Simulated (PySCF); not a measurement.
Compound: WCp(SnMe3)(CO)3, C11H14O3SnW (singlet state).
SMILES: `[CH3][Sn]([CH3])([CH3])[W+]1234(<-[C-]#[O+])(<-[C-]#[O+])(<-[C-]#[O+])<-[cH]5[cH]->1[cH]->2[cH-]->3[cH]->45`

The closed-shell ground state was solved at several levels (PySCF, density fitting, gas phase). Geometry: PBE0-D3(BJ)/def2-SVP; no solvent, vibrations or thermal averaging. Atoms past krypton carry effective core potentials; spin–orbit coupling is left out.

| level | basis functions | HOMO (eV) | LUMO (eV) | gap (eV) | dipole (D) |
| --- | --- | --- | --- | --- | --- |
| PBE0/pcSseg-1 (def2-TZVP on Sn, def2-TZVP on W) | 398 | -6.37 | -1.14 | 5.23 | 4.44 |
| B3LYP/def2-SVPD | 468 | -6.24 | -1.44 | 4.80 | 4.51 |

(1) Estimate the row for KT2/pcSseg-1 (def2-TZVP on Sn, def2-TZVP on W), a basis of 398 functions; the other rows only guide the guess.

(2) Over all these levels, which gives the widest orbital gap and which the narrowest?

(3) How far do the dipole and the HOMO energy spread over the levels?

Answers

(1) HOMO -5.50 eV, LUMO -1.99 eV, gap 3.51 eV, dipole 4.43 D.

(2) PBE0/pcSseg-1 (def2-TZVP on Sn, def2-TZVP on W) (global hybrid, 25 % exact exchange) has the widest, 5.23 eV, and KT2/pcSseg-1 (def2-TZVP on Sn, def2-TZVP on W) (GGA) the narrowest, 3.51 eV. The two share the basis. From the narrowest to the widest the HOMO moves by -0.87 eV and the LUMO by +0.85 eV.

(3) The dipole runs from 4.43 to 4.51 D (mean 4.46 D) and the HOMO from -6.37 to -5.50 eV.

Time and hardware: 3 timed runs behind this (inputs of 30 atoms) took 2.4 to 5.2 min of wall time each, on 2 threads of Intel Xeon 6975P-C. For example: TDDFT B3LYP/def2-SVPD, 5.2 min. The hosts were shared with other jobs, which can slow a run.
